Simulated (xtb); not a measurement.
Relaxation of [tetrasilane]+ (intended: bonds 10 H–Si, 3 Si–Si; reference geometry (rough parent molecule geometry)). Method: GFN2-xTB in xtb.

```bash
xtb start.xyz --gfn 2 --chrg 1 --uhf 1 --ohess vtight --cycles 600 --iterations 500
```

```xyz
14

Si     0.994152     1.978532    -1.030260
Si    -1.034123     1.165818    -0.270494
Si    -1.078840    -1.151703    -0.108172
Si     0.548462    -1.988905     1.306823
H      1.065856     3.430570    -1.203896
H      2.076354     1.617495    -0.109922
H      1.340683     1.391766    -2.328193
H     -2.136319     1.686819    -1.095555
H     -1.326070     1.734599     1.057336
H     -0.898954    -1.719548    -1.456137
H     -2.405777    -1.656127     0.281504
H      0.430497    -1.403758     2.645697
H      0.536475    -3.441341     1.491056
H      1.887610    -1.644290     0.820279
```

Output:

```
   -------------------------------------------------
          |                Calculation Setup                |
           -------------------------------------------------

          program call               : xtb start.xyz --gfn 2 --chrg 1 --uhf 1 --ohess vtight --cycles 600 --iterations 500
          coordinate file            : start.xyz


           -------------------------------------------------
          |                 G F N 2 - x T B                 |
           -------------------------------------------------

        Reference                      10.1021/acs.jctc.8b01176
      * Hamiltonian:
        H0-scaling (s, p, d)           1.850000    2.230000    2.230000
        zeta-weighting                 0.500000
      * Dispersion:
        s8                             2.700000
        a1                             0.520000
        a2                             5.000000
        s9                             5.000000
      * Repulsion:
        kExp                           1.500000    1.000000
        rExp                           1.000000
      * Coulomb:
        alpha                          2.000000
        third order                    shell-resolved
        anisotropic                    true
        a3                             3.000000
        a5                             4.000000
        cn-shift                       1.200000
        cn-exp                         4.000000
        max-rad                        5.000000


          ...................................................
          :                      SETUP                      :
          :.................................................:
          :  # basis functions                  50          :
          :  # atomic orbitals                  46          :
          :  # shells                           22          :
          :  # electrons                        25          :
          :  max. iterations                   500          :
          :  Hamiltonian                  GFN2-xTB          :
          :  restarted?                      false          :
          :  GBSA solvation                  false          :
          :  PC potential                    false          :
          :  electronic temp.          300.0000000     K    :
          :  accuracy                    1.0000000          :
          :  -> integral cutoff          0.2500000E+02      :
          :  -> integral neglect         0.1000000E-07      :
          :  -> SCF convergence          0.1000000E-05 Eh   :
          :  -> wf. convergence          0.1000000E-03 e    :
          :  Broyden damping             0.4000000          :
          :  net charge                          1          :
          :  unpaired electrons                  1          :
          ...................................................

 iter      E             dE          RMSdq      gap      omega  full diag
   1    -11.4877798 -0.114878E+02  0.628E+00    3.81       0.0  T
   2    -11.6429978 -0.155218E+00  0.386E+00    3.44       1.0  T
   3    -11.6444895 -0.149169E-02  0.218E+00    3.46       1.0  T
   4    -11.6433234  0.116609E-02  0.904E-01    3.43       1.0  T
   5    -11.6454192 -0.209581E-02  0.357E-01    3.46       1.0  T
   6    -11.6454330 -0.138227E-04  0.733E-02    3.43       1.0  T
   7    -11.6454500 -0.169992E-04  0.324E-02    3.43       1.0  T
   8    -11.6454476  0.245031E-05  0.255E-02    3.43       1.0  T
   9    -11.6454506 -0.307243E-05  0.109E-02    3.43       2.4  T
  10    -11.6454506  0.226422E-08  0.945E-03    3.43       2.8  T
  11    -11.6454508 -0.131820E-06  0.510E-03    3.43       5.2  T
  12    -11.6454508 -0.429259E-07  0.879E-04    3.43      30.4  T
  13    -11.6454508 -0.179269E-08  0.383E-04    3.43      69.7  T

   *** convergence criteria satisfied after 13 iterations ***

         #    Occupation            Energy/Eh            Energy/eV
      -------------------------------------------------------------
         1        2.0000           -0.9741342             -26.5075
       ...           ...                  ...                  ...
         7        2.0000           -0.5823507             -15.8466
         8        2.0000           -0.5810049             -15.8099
         9        2.0000           -0.5799841             -15.7822
        10        2.0000           -0.5794037             -15.7664
        11        2.0000           -0.5635534             -15.3351
        12        1.9999           -0.5403182             -14.7028
        13        1.0001           -0.5218429             -14.2001 (HOMO)
        14                         -0.3957341             -10.7685 (LUMO)
        15                         -0.3922284             -10.6731
        16                         -0.3823557             -10.4044
        17                         -0.3678290             -10.0091
        18                         -0.3616825              -9.8419
       ...                                ...                  ...
[...]
          |                Geometry Summary                 |
           -------------------------------------------------

      molecular mass/u    :      122.4214023
   center of mass at/Å    :       -0.0784855       0.0005122      -0.0140545
  moments of inertia/u·Å² :        0.1653502E+03   0.4357409E+03   0.5341088E+03
rotational constants/cm⁻¹ :        0.1019511E+00   0.3868729E-01   0.3156217E-01

 * 12 selected distances

     #   Z          #   Z                                           value/Å
     1  14 Si       2  14 Si                                      2.3684201
     3  14 Si       4  14 Si                                      2.3684233 (max)
     1  14 Si       5   1 H                                       1.4583705 (min)
     1  14 Si       6   1 H                                       1.4640940
     1  14 Si       7   1 H                                       1.4619472
     2  14 Si       8   1 H                                       1.4641998
     2  14 Si       9   1 H                                       1.4661505
     3  14 Si      10   1 H                                       1.4661730
     3  14 Si      11   1 H                                       1.4642189
     4  14 Si      12   1 H                                       1.4619658
     4  14 Si      13   1 H                                       1.4583739
     4  14 Si      14   1 H                                       1.4640953

 * 2 distinct bonds (by element types)

   Z      Z             #   av. dist./Å        max./Å        min./Å
   1 H   14 Si         10     1.4629589     1.4661730     1.4583705
  14 Si  14 Si          2     2.3684217     2.3684233     2.3684201

           -------------------------------------------------
          |               Frequency Printout                |
           -------------------------------------------------
 projected vibrational frequencies (cm⁻¹)
eigval :       -0.00    -0.00    -0.00     0.00     0.00     0.00
eigval :      -20.10    16.53    56.01    79.44    82.90   201.87
eigval :      280.02   296.37   328.18   344.67   364.13   374.99
eigval :      389.54   407.14   443.97   453.03   471.65   475.77
eigval :      694.82   727.68   747.60   757.92   759.53   764.32
eigval :      815.31   828.07  2227.70  2238.18  2248.38  2255.35
eigval :     2260.09  2269.76  2281.97  2286.61  2311.67  2313.45
 reduced masses (amu)
   1: 22.54   2: 25.10   3: 25.04   4: 25.69   5: 24.22   6: 25.23   7: 16.52   8:  1.40
   9: 14.02  10: 23.81  11: 15.85  12: 25.77  13:  3.24  14:  4.28  15:  1.38  16:  4.54
  17: 23.28  18: 20.66  19:  5.70  20:  5.27  21:  4.50  22:  4.67  23:  3.70  24:  4.54
  25:  2.68  26:  2.72  27:  1.98  28:  1.97  29:  2.01  30:  2.05  31:  2.08  32:  2.11
  33:  2.01  34:  2.07  35:  1.70  36:  1.71  37:  1.68  38:  1.61  39:  2.03  40:  1.91
  41:  2.00  42:  2.01
 IR intensities (km·mol⁻¹)
   1:  1.21   2:  4.03   3:  4.37   4:  6.94   5:  2.06   6:  5.08   7:  0.02   8:  0.01
Molecule has the following symmetry elements: (C2)
It seems to be the C2 point group
   9:  0.03  10:  3.55  11:  0.46  12:  7.75  13: 28.15  14: 10.70  15:  6.11  16:  0.95
  17: 20.95  18:  3.11  19: 80.27  20:  2.91  21: 12.04  22:  1.35  23:  9.71  24: 43.98
  25:642.16  26:647.75  27:250.21  28:229.85  29: 68.81  30:229.81  31:153.97  32: 95.37
  33: 16.28  34:167.20  35: 13.26  36: 12.70  37:162.74  38:298.84  39: 75.50  40:520.36
  41:354.65  42: 12.84
 Raman intensities (Ä⁴*amu⁻¹)
   1:  0.00   2:  0.00   3:  0.00   4:  0.00   5:  0.00   6:  0.00   7:  0.00   8:  0.00
   9:  0.00  10:  0.00  11:  0.00  12:  0.00  13:  0.00  14:  0.00  15:  0.00  16:  0.00
  17:  0.00  18:  0.00  19:  0.00  20:  0.00  21:  0.00  22:  0.00  23:  0.00  24:  0.00
  25:  0.00  26:  0.00  27:  0.00  28:  0.00  29:  0.00  30:  0.00  31:  0.00  32:  0.00
  33:  0.00  34:  0.00  35:  0.00  36:  0.00  37:  0.00  38:  0.00  39:  0.00  40:  0.00
  41:  0.00  42:  0.00
 output can be read by thermo (or use thermo option).
 writing <g98.out> molden fake output.
 recommended (thermochemical) frequency scaling factor: 1.0
           -------------------------------------------------
          |             Thermodynamic Functions             |
           -------------------------------------------------

c2  symmetry found (for desy threshold:  0.10E+00) used in thermo

          ...................................................
          :                      SETUP                      :
          :.................................................:
          :  # frequencies                          35      :
          :  # imaginary freq.                       1      :
          :  linear?                             false      :
          :  only rotor calc.                    false      :
          :  symmetry                               c2      :
          :  rotational number                       2      :
          :  scaling factor                  1.0000000      :
          :  rotor cutoff                   50.0000000 cm⁻¹ :
          :  imag. cutoff                  -20.0000000 cm⁻¹ :
          :.................................................:

    mode    ω/cm⁻¹     T·S(HO)/kcal·mol⁻¹    T·S(FR)/kcal·mol⁻¹   T·S(vib)
   ------------------------------------------------------------------------
       1     16.53    -2.09065 (  1.18%)    -1.38357 ( 98.82%)    -1.39192
       2     56.01    -1.36945 ( 61.15%)    -1.02271 ( 38.85%)    -1.23476
       3     79.44    -1.16419 ( 86.43%)    -0.91924 ( 13.57%)    -1.13096
       4     82.90    -1.13925 ( 88.31%)    -0.90662 ( 11.69%)    -1.11206
       5    201.87    -0.63087 ( 99.63%)    -0.64304 (  0.37%)    -0.63091
       6    280.02    -0.45723 ( 99.90%)    -0.54613 (  0.10%)    -0.45732
       7    296.37    -0.42853 ( 99.92%)    -0.52932 (  0.08%)    -0.42862
   ------------------------------------------------------------------------

   temp. (K)  partition function   enthalpy   heat capacity  entropy
                                   cal/mol     cal/K/mol   cal/K/mol   J/K/mol
 298.15  VIB  0.897E+04             5337.095     31.853     32.993
         ROT  0.237E+06              888.752      2.981     27.574
         INT  0.213E+10             6225.848     34.834     60.567
         TR   0.131E+28             1481.254      4.968     40.303
         TOT                        7707.1015    39.8025   100.8697   422.0387

       T/K    H(0)-H(T)+PV         H(T)/Eh          T*S/Eh         G(T)/Eh
   ------------------------------------------------------------------------
    298.15    0.122820E-01    0.894085E-01    0.479264E-01    0.414821E-01
   ------------------------------------------------------------------------

         :::::::::::::::::::::::::::::::::::::::::::::::::::::
         ::                  THERMODYNAMIC                  ::
         :::::::::::::::::::::::::::::::::::::::::::::::::::::
         :: total free energy         -11.504789237098 Eh   ::
         ::.................................................::
         :: total energy              -11.546271312041 Eh   ::
         :: zero point energy           0.077126457733 Eh   ::
         :: G(RRHO) w/o ZPVE           -0.035644382790 Eh   ::
         :: G(RRHO) contrib.            0.041482074943 Eh   ::
         :::::::::::::::::::::::::::::::::::::::::::::::::::::
imag cut-off (cm-1) :    5.00
 found            1  significant imaginary frequency
 writing imag mode distorted coords to xtbhess.xyz
 for further optimization.

optimized geometry written to: xtbopt.xyz


           -------------------------------------------------
          | TOTAL ENERGY              -11.546271312041 Eh   |
          | TOTAL ENTHALPY            -11.456862806238 Eh   |
          | TOTAL FREE ENERGY         -11.504789237098 Eh   |
          | GRADIENT NORM               0.000329698201 Eh/α |
          | HOMO-LUMO GAP               3.089039534518 eV   |
           -------------------------------------------------
```

xtb reports convergence, with a small residual gradient norm of 0.00033 Eh/bohr, but the C2 structure has one weak imaginary mode (−20.1 cm⁻¹), so it is not a confirmed minimum. No bond broke: the central Si–Si bond has lengthened and is missing from xtb's list of distances.
